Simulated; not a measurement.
Species: CH4S3, SMILES `SCSS` (charge 0, multiplicity 1).

### Question
Give a relaxed geometry from B3LYP-D3(BJ)/def2-TZVP.

### Answer
Several could match; the one computed here: the end point of this relaxation, one of several conformers (outside a Z-matrix the atoms follow the SMILES, hydrogens last).
Cartesian coordinates (Å) in one orientation:
```xyz
8

S     -1.456     0.733    -0.975
C     -0.580    -0.566    -0.062
S      0.598    -0.031     1.227
S      2.023     1.009     0.166
H     -2.105     1.245     0.084
H     -1.283    -1.213     0.464
H     -0.059    -1.160    -0.810
H      2.861    -0.016    -0.094
```
